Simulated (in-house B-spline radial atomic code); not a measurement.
Ionising U³⁺ with different functionals

Computed with a radial B-spline atomic code at the basis-set limit: four-component Dirac-Coulomb Hamiltonian, Fermi nucleus of rms radius 5.8571 fm, spin-restricted, spherical fractional occupations for the functionals, and exact exchange of hybrids averaged over the configuration. The ionisation energy is the difference of two self-consistent energies, [Rn] 5f3 → [Rn] 5f2, without Breit or QED terms; ε is the level of the shell that loses the electron (mean over j). The electron is taken from both j subshells in proportion to 2j + 1, so the result is a j average, not the step between ground levels.

```tsv
method	rung	ΔSCF (eV)	-ε(5f) (eV)
PBE0	global hybrid	?	?
BHandHLYP	global hybrid	31.43	28.81
wB97X	range-separated hybrid	31.80	29.66
HSE06	range-separated hybrid	?	?
```

Question: What does PBE0 give?

Answer: ΔSCF 32.03 eV, and -ε(5f) = 27.26 eV.

Question: What does HSE06 give?

Answer: ΔSCF 31.99 eV, and -ε(5f) = 26.81 eV.

Question: Among the functionals, which spreads more, the ΔSCF values or the orbital energies?

Answer: The orbital energies: ΔSCF values span about 0.60 eV and the orbital energies 2.85 eV; here energy differences depend much less on the functional than eigenvalues do.

Question: How do they compare with the NIST value?

Answer: NIST lists 37 eV ± 1 (measured, ground level to ground level). Errors run from -5.27 to -4.67 eV. The correlated functionals all miss on the same side by more than they spread, so the cause is common to them (Breit-QED terms, spin polarisation, the choice among j levels, multiplet and fine-structure energies, or a listed next ion that isn't the cheapest removal here) and closeness doesn't rank the functionals.

Timing: 4 timed runs behind this needed 5.5 to 28 s of wall time each, on one thread (processor not recorded).
